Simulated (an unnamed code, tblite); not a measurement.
Isomers of C₈S⁺ (doublet), found by a short tight-binding search and relaxed with PBE0-D4/def2-SVP in the unnamed code.

The xTB rows come from tblite. HSE06 is defined as in plane-wave codes, on full-range PBE exchange.

Run but left out: HF/def2-SVP, HF/def2-TZVP, MP2/def2-SVP, MP2/def2-TZVP, CCSD/def2-SVP, CCSD(T)/def2-SVP (A: ⟨S²⟩ 3.12, where a pure state has 0.75).

A further structure is left out (at the level of its geometry, ⟨S²⟩ 1.93, where a pure state has 0.75); at PBE0-D4/def2-TZVP its energy lies 2.70 eV above the lowest shown. A further structure is left out (at the level of its geometry, ⟨S²⟩ 1.40, where a pure state has 0.75); at PBE0-D4/def2-TZVP its energy lies 4.68 eV above the lowest shown. A further structure is left out (at the level of its geometry, ⟨S²⟩ 1.38, where a pure state has 0.75); at PBE0-D4/def2-TZVP its energy lies 5.00 eV above the lowest shown.

A: At LDA (SPW92)/def2-TZVP, PBE-D4/def2-SVP, PBE-D4/def2-TZVP the gap within one spin of the charge 1 doublet nearly closes, so an electron or hole may be smeared out by delocalisation error.

Other spin states weren't relaxed.

A:

```xyz
9

S     4.0485   -0.0199   -3.5283
C    -3.9265    0.0163    3.4078
C     0.9621   -0.0035   -0.8329
C    -2.9263    0.0131    2.5443
C    -1.9633    0.0095    1.7101
C    -0.9776    0.0054    0.8551
C    -0.0259    0.0012    0.0280
C     1.9105   -0.0084   -1.6605
C     2.8985   -0.0136   -2.5234
```

B:

```xyz
9

S    -0.0755   -1.1279   -2.3339
C     1.5108    0.3608    0.9342
C    -0.5340    0.8304    1.6415
C    -1.2850   -0.5603   -1.3183
C    -1.5824    0.5603    0.9548
C     1.1227   -0.6735   -1.2422
C     0.7689    0.8502    1.8467
C     1.7161   -0.2244   -0.2424
C    -1.6415   -0.0155   -0.2404
```

Estimate their order by electronic energy at PBE0-D4/def2-TZVP, counted from the lowest.

A (0.00) < B (1.11), in eV.

Do the other levels pick the same lowest one?

All that were run do. Energies above each level's lowest (eV):

| level | A | B |
| --- | --- | --- |
| GFN1-xTB | 0.00 | 0.29 |
| GFN2-xTB | 0.00 | 0.91 |
| LDA (SPW92)/def2-TZVP | 0.00 | 0.78 |
| PBE-D4/def2-SVP | 0.00 | 1.46 |
| PBE-D4/def2-TZVP | 0.00 | 1.30 |
| PBE0-D4/def2-SVP | 0.00 | 1.26 |
| PBE0-D4/def2-TZVP | 0.00 | 1.11 |
| HSE06-D4/def2-TZVP | 0.00 | 1.17 |
Point groups (tolerance 0.1 Å): A C∞v, B Cs. Lower isomers may exist. From def2-SVP to def2-TZVP the PBE0 values move by up to 0.15 eV, so results in the small set are rough.

Timing: 16 timed runs behind this (inputs of 9 atoms), on 1 to 4 threads of Arm Neoverse V2. Of these: PBE-D4/def2-SVP single point in the unnamed code (2 runs), 2 to 9.5 s each on 4 threads; PBE0-D4/def2-SVP single point in the unnamed code (2 runs), 3 to 16 s each on 4 threads; PBE0-D4/def2-TZVP single point in the unnamed code (2 runs), 11 to 52 s each on 4 threads; PBE-D4/def2-TZVP single point in the unnamed code (2 runs), 6 to 58 s each on 4 threads. Each time covers all that its run computed. The hosts were shared, and the unnamed code was a development build.
